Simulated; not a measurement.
Species: F II. Configuration: [He] 2s1.75 2p4 3s0.25 (fractional occupations, a model configuration).

Method: scalar-relativistic Kohn-Sham, PBE, spin-polarised, spherical densities, point nucleus; open shells are filled with parallel spins first; computed with a radial shooting solver on a logarithmic mesh with Libxc functionals.

Energy parts (hartree):
| part | energy |
|---|---|
| total | -98.74910 |
| kinetic | 98.71348 |
| electron-nucleus | -230.80308 |
| Hartree | 43.03169 |
| exchange-correlation | -9.69119 |

Orbitals (lengths in bohr, moments of r in powers of bohr; r(90%) holds 90 % of the orbital's charge):
orbital,occ.,eigenvalue (hartree),<1/r>,r(90%),<r^4>
1s up,1,-25.29660,8.627,0.316,0.004626
1s down,1,-25.22637,8.639,0.315,0.004574
2s up,1,-1.91288,1.545,1.50,2.165
2s down,0.75,-1.73774,1.509,1.54,2.432
2p up,3,-1.21114,1.413,1.61,3.030
2p down,1,-1.03784,1.369,1.70,3.797
3s up,0.25,-0.29349,0.3756,5.41,355.1
3p up,0,-0.19561,0.2997,6.73,843.9

The highest occupied level is 3s up at -7.986 eV. Spin moment in Bohr magnetons: 2.5. The density falls to 0.001 e/bohr^3 at r = 3.05 bohr. Summed over all electrons, <r^2> = 10.38 bohr^2, which gives a Langevin (diamagnetic) susceptibility term of -8.22 x 10^-6 cm^3/mol.

Timing: the calculation behind this took 0.16 s of wall time on one thread (processor not recorded).
